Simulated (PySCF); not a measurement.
## Orbital picture of AtSe⁺

PBE0 at R = 2.474 Å; At cc-pVDZ-PP with ECP60, Se cc-pVDZ-PP with ECP10; scalar-relativistic core potentials (PySCF 2.14). State: ⁵Π (quintet), unpaired electrons σ ↑, π ↑↑↑, a second solution, started from another occupation. Only the outer orbitals are listed, counted within each symmetry, core potentials removing the inner ones.

```tsv
spin	orbital	occ.	ε (eV)	on At (%)	main shells (%)
α	7σ	1	-30.13	75	73 At s, 22 Se s
α	8σ	1	-26.66	27	73 Se s, 25 At s
α	9σ	1	-17.38	48	47 Se p, 46 At p
α	5π	1	-16.70	57	56 At p, 42 Se p
α	5π	1	-16.04	44	55 Se p, 43 At p
α	6π	1	-14.45	43	57 Se p, 43 At p
α	6π	1	-13.81	56	56 At p, 44 Se p
α	10σ	1	-10.83	53	50 At p, 48 Se p
α	11σ	0	0.43	70	31 At s, 29 At d, 16 Se d
α	7π	0	1.45	69	68 At d, 27 Se d
α	7π	0	1.99	67	67 At d, 29 Se d
β	7σ	1	-28.39	82	80 At s, 14 Se s
β	8σ	1	-23.92	22	78 Se s, 17 At s
β	9σ	1	-15.62	51	49 At p, 41 Se p
β	5π	1	-14.33	78	77 At p, 21 Se p
β	5π	0	-12.41	74	73 At p, 25 Se p
β	6π	0	-10.16	23	77 Se p, 22 At p
β	6π	0	-9.82	27	73 Se p, 26 At p
```

Problem. Which are the highest filled and the lowest empty level, where do they sit, and how wide is the gap?

Solution. Highest filled α 10σ at -10.83 eV (in %: 50 At p, 48 Se p); lowest empty β 5π at -12.41 eV (in %: 73 At p, 25 Se p); the gap at PBE0 is -1.58 eV.

```
bond order (Mayer)                                                                                                 : 0.84
⟨S²⟩                                                                                                               : 6.004
charge on At (Mulliken, basis-dependent)                                                                           : 0.63
charge on At (Löwdin, basis-dependent)                                                                             : 0.66
dipole moment (positive dipole points towards Se; it is taken about the centre of mass and depends on that origin) : 1.28 D
```

These are scalar-relativistic numbers at best; spin–orbit coupling would shift them, the dissociation energy most. Counting both spins, an empty level lies below a filled one in this solution, because spin and occupation are held.
